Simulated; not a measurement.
Reaction (ligand exchange at the Si–C bond): `C#CC[SiH2]C` + `NCF` → `C[SiH2]NCF` + `C#CC`

Isolated molecules relaxed with PBE0-D4/def2-TZVP; ΔE leaves out vibrations. CCSD(T)/CBS is the MP2 limit (def2-TZVPP, def2-QZVPP) plus CCSD(T) − MP2 in def2-TZVPP, frozen cores. This one scheme is used for every species. Functionals use def2-TZVPP. Each species was taken in one conformer, which may not be the lowest.

`C#CC[SiH2]C`:

Cartesian coordinates in Å:
```
C -1.556 -1.315 1.692
C -1.134 -0.261 1.298
C -0.603 0.972 0.765
Si 0.125 0.699 -0.965
C 1.449 -0.613 -0.923
H -1.939 -2.238 2.058
H 0.180 1.369 1.419
H -1.386 1.736 0.703
H -0.981 0.308 -1.880
H 0.683 2.001 -1.431
H 2.280 -0.310 -0.281
H 1.040 -1.548 -0.533
H 1.844 -0.801 -1.924
```

`NCF`:

```xyz
7

N     0.199   -0.748   -0.446
C    -0.048    0.289    0.465
F    -0.496    1.477   -0.138
H    -0.630   -1.036   -0.946
H     0.933   -0.526   -1.104
H    -0.827   -0.005    1.170
H     0.869    0.548    0.999
```

`C[SiH2]NCF`:

Cartesian coordinates in Å:
```
C -1.532 -0.597 0.707
Si 0.181 -1.129 0.205
N 0.875 0.076 -0.841
C 0.795 1.457 -0.611
F 1.639 1.892 0.423
H -1.506 0.294 1.338
H -2.158 -0.391 -0.164
H -2.005 -1.394 1.287
H 0.989 -1.390 1.430
H 0.161 -2.386 -0.591
H 1.686 -0.194 -1.378
H 1.091 2.024 -1.497
H -0.217 1.739 -0.309
```

`C#CC`:

```xyz
7

C     0.359    1.460    0.794
C     0.106    0.430    0.234
C    -0.200   -0.815   -0.443
H     0.583    2.374    1.290
H    -1.174   -1.199   -0.131
H    -0.224   -0.674   -1.526
H     0.551   -1.576   -0.217
```

(1) Is it downhill or uphill in electronic energy at CCSD(T)/CBS, and by how much? (Estimate.)

(2) What do these levels give: PBE0-D4, ωB97X-V, ωB97M-V, B2PLYP, PBE, r2SCAN, HF/def2-TZVPP, MP2/def2-TZVPP, SCS-MP2/def2-TZVPP, CCSD(T)/def2-TZVPP, HF/def2-QZVPP, SCS-MP2/def2-QZVPP? (Estimate.)

Largest T1 diagnostic among the species: 0.011.

## Answers

(1) Computed: Downhill: ΔE = -11.0 kcal/mol.

(2) The program gave: PBE0-D4 -9.6, ωB97X-V -10.9, ωB97M-V -10.9, B2PLYP -11.3, PBE -9.2, r2SCAN -10.5, HF/def2-TZVPP -12.9, MP2/def2-TZVPP -10.8, SCS-MP2/def2-TZVPP -11.4, CCSD(T)/def2-TZVPP -10.9, HF/def2-QZVPP -13.1, SCS-MP2/def2-QZVPP -11.5 kcal/mol.

In def2-TZVPP, CCSD(T) changes the Hartree–Fock value by +2.0 kcal/mol (the triples alone add +0.3 kcal/mol) and MP2 changes it by +2.1 kcal/mol.

Wall times of runs on species here (7 to 13 atoms): PBE0-D4/def2-TZVPP single point (4 runs), 0.75 to 3.6 s each; B97M-V/def2-TZVPP single point (2 runs), 2.2 to 4 s each; wB97M-V/def2-TZVPP single point (4 runs), 2.6 to 14 s each; PBE0-D4/def2-TZVP relaxation (4 runs), 4.9 to 48 s each; MP2/def2-QZVPP single point (3 runs), 6 to 41 s each; CCSD(T)/def2-TZVPP single point (4 runs), 7 s to 4.9 min each. They ran on 2 to 4 threads of Arm Neoverse V1 or Arm Neoverse V2. The hosts were shared with other jobs. The program was a development build.
